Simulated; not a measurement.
Reaction (silylene formation by 1,1-elimination): `C[SiH](F)BN` → `NBF` + `C[SiH]`

Computed with an electronic-structure code on PBE0-D4/def2-TZVP structures; ΔE is electronic, products minus reactants. CCSD(T)/CBS adds triple-zeta CCSD(T) − MP2 to the extrapolated MP2 energy (def2 sets, frozen cores). This one scheme is used for every species. DFT in def2-TZVPP. Each species was taken in one conformer, which may not be the lowest.

`C[SiH](F)BN`:

Cartesian coordinates in Å:
```
C -1.609 -0.976 -0.710
Si -0.139 -0.736 0.413
F 1.083 -1.632 -0.169
B 0.523 1.160 0.528
N 1.823 1.425 0.130
H -1.890 -2.030 -0.770
H -2.467 -0.418 -0.323
H -1.401 -0.615 -1.720
H -0.464 -1.307 1.754
H -0.145 2.077 0.919
H 2.447 0.709 -0.207
H 2.239 2.342 0.154
```

`NBF`:

Z-matrix (Å, degrees):
```
N
B 1 1.389
H 1 1.006 2 122.9
H 1 1.004 2 122.4 3 -180.0
F 2 1.337 1 119.2 3 0.0
H 2 1.196 1 121.8 3 -180.0
```

`C[SiH]`:

```xyz
6

C    -0.362    0.048    0.383
Si    1.378   -0.473   -0.148
H    -0.520    1.107    0.143
H    -0.565   -0.111    1.442
H    -1.106   -0.500   -0.210
H     1.175   -0.070   -1.610
```

Problem. Is it downhill or uphill in electronic energy at CCSD(T)/CBS, and by how much? (Best estimate.)

Solution. The program gave: Uphill: ΔE = +52.7 kcal/mol.

Problem. What do these levels give: ωB97X-V, BHLYP, CAM-B3LYP, RPA@PBE/def2-TZVPP, HF/def2-TZVPP, CCSD(T)/def2-TZVPP? (Estimate.)

Solution. The calculation gave: ωB97X-V 54.8, BHLYP 50.1, CAM-B3LYP 50.7, RPA@PBE/def2-TZVPP 47.4, HF/def2-TZVPP 46.0, CCSD(T)/def2-TZVPP 50.6 kcal/mol.

Largest T1 diagnostic among the species: 0.012.

From BLYP to BHLYP (50 % exact exchange), in def2-TZVPP and without D4, ΔE moves by +5.4 kcal/mol. In def2-TZVPP, CCSD(T) changes the Hartree–Fock value by +4.7 kcal/mol (the triples alone add +0.9 kcal/mol) and MP2 changes it by +8.3 kcal/mol.

Wall-clock times of runs on species here (6 to 12 atoms): PBE0-D4/def2-TZVPP single point (3 runs), 0.45 to 1 s each; wB97X-V/def2-TZVPP single point (3 runs), 1.1 to 2.8 s each; CCSD(T)/def2-TZVPP single point (3 runs), 3.1 to 44 s each; PBE0-D4/def2-TZVP relaxation (3 runs), 3 to 11 s each; PBE0-D4/def2-TZVP vibrational analysis (3 runs), 11 to 54 s each. They ran on 2 to 4 threads of AMD EPYC 9R45 (where recorded). Some hosts were shared with other jobs. The program was a development build.
